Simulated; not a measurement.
Results of a calculation; reference values are marked as such.
Q: These are the eigenvalues of the occupied orbitals of an atom or ion with whole-number occupations (hartree). Level of theory: scalar-relativistic Kohn-Sham, PBEsol, spin-polarised, spherical densities, finite nucleus; Fermi nuclear charge, rms radius of each element as measured or else 0.836 A^(1/3) + 0.57 fm (a radial shooting solver on a logarithmic mesh with Libxc functionals).

orbital  eigenvalue
1s up     -7414.874
1s down   -7414.873
2s up     -1523.388
2s down   -1523.386
2p up     -1129.430
2p down   -1129.428
3s up     -410.2692
3s down   -410.2679
3p up     -305.4597
3p down   -305.4583
3d up     -244.1792
3d down   -244.1775
4s up     -118.4005
4s down   -118.3983
4p up     -84.51892
4p down   -84.51691
4d up     -61.23101
4d down   -61.22873
4f up     -39.93521
4f down   -39.93303
5s up     -31.43082
5s down   -31.42631
5p up     -20.09013
5p down   -20.08601
5d up     -11.54835
5d down   -11.54387
6s up      -6.13353
6s down    -6.11952
5f up      -3.77705
5f down    -3.77008
6p up      -3.00520
6p down    -2.98330
6d up      -0.76121
6d down    -0.72630
7s up      -0.66692
7s down    -0.61161
7p up      -0.17665

Which element is it, and in what charge state? The configuration may be excited. Open shells, if any, are filled with parallel spins first.

A: Z = 114, flerovium, charge 0: Fl in [Rn] 5f14 6d9 7s2 7p3. The list shows which subshells hold electrons but not how many an open one holds; the 1s level, -7414.9 hartree, gives Z - s = 121.8 by -(Z - s)^2/2, which with screening and relativity narrows Z to a few neighbours, and the depths of the outer levels then fix element, charge and occupations together.

The calculation behind this took 0.37 s (wall time) on one thread (processor not recorded).
